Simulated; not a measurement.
Complexes of Mo with 2 d electrons: vertical IE (eV) at several levels, gas phase, relaxed structures. Core potentials for I, Mo in the def2 sets, no spin–orbit coupling. Singlets are spin-restricted. The spins of the ions were chosen, not always searched. Names give formal oxidation states. The structures are stationary points that may keep the symmetry of their start. Remarks come from the PBE and PBE0 runs and from stability tests at other levels; not every state was tested. HOMO above LUMO (over both spins in singlets and doublets, within one spin in higher multiplets; at PBE or PBE0), or a gap under 0.15 eV within one spin, warns that the state may not be the lowest or that an electron is smeared out.

```csv
species,state,geometry,PBE-D4/def2-TZVP,r2SCAN-D4/def2-TZVP,PBE0-D4/def2-TZVP,remarks
Mo(OH)4 (MoO4H4),triplet to doublet,r2SCAN-D4/def2-SVP,7.46,7.75,8.06,–
MoH4,triplet to doublet,r2SCAN-D4/def2-TZVP,9.32,9.51,9.49,–
MoBr4,triplet to doublet,PBE-D4/def2-SVP,8.03,8.43,8.72,gap within one spin near zero at PBE or PBE0 (+1 doublet)
Mo(OSiH3)4 (Si4MoO4H12),triplet to doublet,PBE-D4/def2-SVP,6.95,7.27,7.60,–
MoO naphthalocyanine (C48H24MoN8O),singlet to doublet,r2SCAN-D4/def2-SVP,5.51,5.44,5.75,"restricted SCF unstable in HF, gap within one spin near zero at PBE or PBE0 (+1 doublet)"
MoI4,triplet to doublet,r2SCAN-D4/def2-SVP,7.48,7.86,8.12,gap within one spin near zero at PBE or PBE0 (+1 doublet)
```

Over the 6 species that have every level, the mean is 7.46 at PBE-D4/def2-TZVP, 7.71 at r2SCAN-D4/def2-TZVP, 7.96 at PBE0-D4/def2-TZVP.

Time and hardware: 56 timed runs behind this (inputs of 5 to 82 atoms) took 0.5 s to 6.2 min of wall time each (median 19 s), on 4 to 11 threads of various AMD EPYC, Arm Neoverse and Intel Xeon processors, plus one NVIDIA H100 GPU for 12 of the runs. Of these: r2SCAN-D4/def2-TZVP relaxation (5 atoms), 3.6 s on 4 threads; PBE-D4/def2-SVP relaxation (2 runs, 5 to 21 atoms), 9.5 s to 6.2 min each on 4 threads. This isn't a like-for-like benchmark. The hosts were shared with other jobs. The program was a development build.
